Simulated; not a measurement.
Isoelectronic series with 16 electrons, all held in the configuration [Ne] 3s2 3p4, which need not be the ground one along the series. Calculated with a radial shooting solver on a logarithmic mesh with Libxc functionals: scalar-relativistic Kohn-Sham, BLYP, spin-polarised, spherical densities, point nucleus; open shells are filled with parallel spins first (spin-orbit coupling, left out, can overturn this in heavy ions). Total energies (hartree) and orbital eigenvalues (hartree):

\begin{tabular}{lrrrrr}
ion & E (hartree) & 3p down & 3p up & 3s down & 3s up \\ \hline
In33+ & -5036.03981 & -76.73046 & -77.20509 & -81.51974 & -81.99265 \\
Te36+ & -5736.85523 & -89.97877 & -90.49026 & -95.51790 & -96.02731 \\
Cs39+ & -6487.9861 & -104.3113 & -104.8598 & -110.7147 & -111.2609 \\
Ce42+ & -7290.6505 & -119.7403 & -120.3259 & -127.1422 & -127.7255 \\
Pm45+ & -8146.1950 & -136.2790 & -136.9021 & -144.8363 & -145.4571 \\
Gd48+ & -9056.1090 & -153.9419 & -154.6025 & -163.8370 & -164.4956 \\
Ho51+ & -10022.0419 & -172.7441 & -173.4426 & -184.1891 & -184.8860 \\
Yb54+ & -11045.8238 & -192.7022 & -193.4389 & -205.9427 & -206.6783 \\
Ta57+ & -12129.4902 & -213.8336 & -214.6087 & -229.1539 & -229.9288 \\
Os60+ & -13275.3120 & -236.1570 & -236.9709 & -253.8860 & -254.7006 \\
Au63+ & -14485.8321 & -259.6922 & -260.5452 & -280.2102 & -281.0652 \\
Pb66+ & -15763.9106 & -284.4602 & -285.3528 & -308.2074 & -309.1032 \\
At69+ & -17112.7808 & -310.4833 & -311.4160 & -337.9695 & -338.9067 \\
Ra72+ & -18536.1197 & -337.7852 & -338.7584 & -369.6018 & -370.5810 \\
Pa75+ & -20038.1387 & -366.3907 & -367.4051 & -403.2258 & -404.2474 \\
Pu78+ & -21623.6995 & -396.3264 & -397.3825 & -438.9822 & -440.0469 \\
Bk81+ & -23298.4684 & -427.6199 & -428.7184 & -477.0362 & -478.1444 \\
Fm84+ & -25069.1211 & -460.3005 & -461.4421 & -517.5834 & -518.7353 \\
Lr87+ & -26943.6247 & -494.3989 & -495.5846 & -560.8578 & -562.0538 \\
\end{tabular}

Cost: 19 timed runs behind this needed 0.1 to 0.12 s of wall time each (median 0.11 s), on one thread (processor not recorded).
